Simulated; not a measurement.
Species: Mg phthalocyanine, charge 0, multiplicity 1, gas phase. Level: PBE-D3(BJ)/def2-SVP. The geometry has D4h symmetry (within 0.05 Å) and had no frequency check at the DFT level, so a distortion to lower symmetry isn't ruled out. 1 Ha = 27.2114 eV.

| state (all at the geometry of the parent) | total energy (Ha) |
|---|---|
| parent, N electrons | -1864.12217 |
| N − 1 electrons | -1863.88977 |
| N + 1 electrons | -1864.19533 |

The Kohn–Sham HOMO–LUMO gap of the parent is 1.42 eV, and the atom farthest from the centroid lies 7.7 Å from it.

Problem. Work out the vertical ionisation energy, the vertical electron affinity and the fundamental gap. Read what the fundamental gap exceeds the Kohn–Sham gap by as a charging energy e²/C, and give C and the radius of a conducting sphere of that capacitance.

Solution. IE = E(N − 1) − E(N) = 0.23240 Ha = 6.32 eV. EA = E(N) − E(N + 1) = 0.07316 Ha = 1.99 eV. Both are measured against an electron at rest far away. Fundamental gap IE − EA = 4.33 eV. The basis has no diffuse functions, which puts the anion too high, so the affinity is too small and the gap too large. Charging energy U = 4.33 − 1.42 = 2.91 eV. C = e²/U = 0.1602 aF·eV / 2.91 eV = 0.055 aF. A sphere has C = 4πε₀R, so R = 14.40 eV·Å / U = 4.9 Å, against 7.7 Å to the farthest nucleus. The reading is a model: it holds as far as a semilocal functional adds the electron as a classical charge, and a dielectric around the species lowers U.
